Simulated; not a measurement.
Program: an electronic-structure code.

Input:

```yaml
crystal:
  periodic: [false, false, false]
  atoms:
    - { symbol: F, position_ang: [-1.442626, -0.537629, 0.821659] }
    - { symbol: C, position_ang: [-0.527387, -0.669664, -0.230949] }
    - { symbol: Te, position_ang: [1.196225, 0.812917, 0.219045] }
    - { symbol: H, position_ang: [0.070649, -1.559567, 0.080715] }
    - { symbol: H, position_ang: [0.703138, 1.953932, -0.89047] }
magnetization:
  spin_polarized: true
  initial_magnetization: 1
total_charge: -1
basis:
  gaussian: { orbitals: def2-SVP }
hamiltonian:
  xc: { name: BHLYP }
  dispersion: d4
neb:
  order_check: false
  images: 9
  f_tol: 0.03
  max_iterations: 8
  initial_path: linear
  final_atoms:
    - { symbol: F, position_ang: [-1.52585894, -0.54612071, 0.69882163] }
    - { symbol: C, position_ang: [-0.18127376, -0.8954596, 0.53241637] }
    - { symbol: Te, position_ang: [1.07776291, 0.91574005, 0.33554112] }
    - { symbol: H, position_ang: [-0.14411055, -1.31019359, -0.49490632] }
    - { symbol: H, position_ang: [0.77347934, 1.83602285, -1.0718728] }
```

Launched with:

```bash
$ dft run input.yaml --threads 1 --pin off --max-ram 2048MiB --backend cpu --events-out ev --progress --plain --runs-dir out
```

**Question.** Does this input run?

**Answer.** The input was rejected before any iteration.

```
Error: a molecule whose nuclei and cores have a total charge of 41 cannot have a net charge of -1 together with 1 unpaired electrons
```

Timing: the BHLYP-D4/def2-SVP path search behind this (5 atoms in its input) lasted 0.03 s of wall time on one thread of Intel Xeon Platinum 8488C (Sapphire Rapids). The host was shared, so the time is rough. The program was a development build.
